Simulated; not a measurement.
Program: an electronic-structure code.

The input (input.yaml):

```yaml
crystal:
  periodic: [false, false, false]
  atoms:
    - { symbol: O, position_ang: [-1.841722, 0.656868, 0.052487] }
    - { symbol: Al, position_ang: [-0.144718, 0.623414, -0.267086] }
    - { symbol: B, position_ang: [0.863519, -1.160708, 0.383157] }
    - { symbol: Cl, position_ang: [2.600656, -1.32275, 0.101235] }
    - { symbol: H, position_ang: [-2.376599, 1.424818, -0.208761] }
    - { symbol: H, position_ang: [0.533491, 1.879471, -0.999925] }
    - { symbol: H, position_ang: [0.365384, -2.101114, 0.938892] }
magnetization:
  spin_polarized: true
basis:
  gaussian: { orbitals: def2-mTZVP }
hamiltonian:
  xc: pbe
neb:
  order_check: false
  images: 1
  f_tol: 0.03
  max_iterations: 8
  climbing: true
  final_atoms:
    - { symbol: O, position_ang: [-2.03325394, 0.63844019, 0.26058009] }
    - { symbol: Al, position_ang: [-0.50401622, 0.38632911, -0.49991768] }
    - { symbol: B, position_ang: [2.04379627, -0.69448149, 0.92570974] }
    - { symbol: Cl, position_ang: [2.83072794, -2.26096501, 0.94304173] }
    - { symbol: H, position_ang: [-2.46715315, 1.50814139, 0.22647333] }
    - { symbol: H, position_ang: [0.17033899, 1.57489307, -1.33044601] }
    - { symbol: H, position_ang: [-0.04042889, -1.15235826, -0.52544221] }
  initial_path:
    images:
      - { positions_ang: [[-1.841722, 0.656868, 0.052487], [-0.144718, 0.623414, -0.267086], [0.863519, -1.160708, 0.383157], [2.600656, -1.32275, 0.101235], [-2.376599, 1.424818, -0.208761], [0.533491, 1.879471, -0.999925], [0.365384, -2.101114, 0.938892]] }
      - { positions_ang: [[-1.56150668, 0.65040512, -0.00069047], [0.04053528, 0.32268082, -0.15998318], [1.12834674, -1.35385013, 0.41639023], [2.61735301, -0.78137935, -0.16508025], [-2.47693, 0.88481633, 0.06729527], [0.90953973, 1.4064873, -0.84503261], [-0.65732709, -1.1291611, 0.68710001]] }
      - { positions_ang: [[-2.03325394, 0.63844019, 0.26058009], [-0.50401622, 0.38632911, -0.49991768], [2.04379627, -0.69448149, 0.92570974], [2.83072794, -2.26096501, 0.94304173], [-2.46715315, 1.50814139, 0.22647333], [0.17033899, 1.57489307, -1.33044601], [-0.04042889, -1.15235826, -0.52544221]] }
  n_images: 5
```

Run as:

```bash
$ dft run input.yaml --threads 2 --pin off --max-ram 3072MiB --backend cpu --events-out ev --progress --plain --runs-dir out
```

**Question.** Does this input run?

**Answer.** The program refused the input.

```
Error: YAML parse error: error: line 36 column 3: unknown field `n_images`, expected one of images, spring, climbing, order_check, relax_end_points, f_tol, exx_force_gate, max_iterations, max_displacement, density_extrapolation, optimiser, initial_path, freeze_fraction, magnetization_jump, magnetization_bend, levels_near_fermi, parallel_images, constraints, final_atoms
  --> <input>:36:3
   |
34 |       - { positions_ang: [[-1.56150668, 0.65040512, -0.00069047], […
35 |       - { positions_ang: [[-2.03325394, 0.63844019, 0.26058009], [-…
36 |   n_images: 5
   |   ^ unknown field `n_images`, expected one of images, spring, climbing, order_check, relax_end_points, f_tol, exx_force_gate, max_iterations, max_displacement, density_extrapolation, optimiser, initial_path, freeze_fraction, magnetization_jump, magnetization_bend, levels_near_fermi, parallel_images, constraints, final_atoms
```

Time and hardware: the PBE/def2-mTZVP path search behind this (7 atoms in its input) lasted 0.03 s of wall time on 2 threads of Arm Neoverse N1. The host was shared with other jobs. The program was a development build.
